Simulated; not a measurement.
Results of a calculation; reference values are marked as such.
Zn4+, configuration [Ar] 3d8. Code: a radial shooting solver on a logarithmic mesh with Libxc functionals. Model: non-relativistic Kohn-Sham, LDA (Slater exchange, Perdew-Wang correlation), spin-polarised, spherical densities, point nucleus; open shells are filled with parallel spins first.

Radial electron density D(r) = 4 pi r^2 rho(r):

```
   r/bohr * D(r) (the largest magnitude, 41.6, reaches the edge; | marks zero)
  0.00189 |*
 0.002384 | *
  0.00303 | *
 0.003821 |   *
 0.004858 |    *
 0.006127 |       *
 0.007788 |           *
 0.009822 |               *
  0.01249 |                      *
  0.01575 |                             *
  0.02002 |                                    *
  0.02545 |                                           *
  0.03209 |                                              *
   0.0408 |                                              *
  0.05145 |                                           *
  0.06541 |                                       *
  0.08249 |                                      *
   0.1049 |                                           *
   0.1322 |                                                   *
   0.1681 |                                                      *
    0.212 |                                               *
   0.2695 |                                 *
   0.3399 |                         *
   0.4321 |                           *
   0.5449 |                               *
   0.6927 |                            *
   0.8736 |                  *
    1.111 |        *
    1.401 |  *
     1.78 |*
    2.245 *
    2.854 *
```

D(r) has 3 maxima, at r = 0.0362, 0.162, 0.567 bohr, and minima at 0.0761, 0.362 bohr, inside which lie 2.10, 10.92 electrons.

Time and hardware: the calculation behind this took 0.12 s on one thread (processor not recorded).
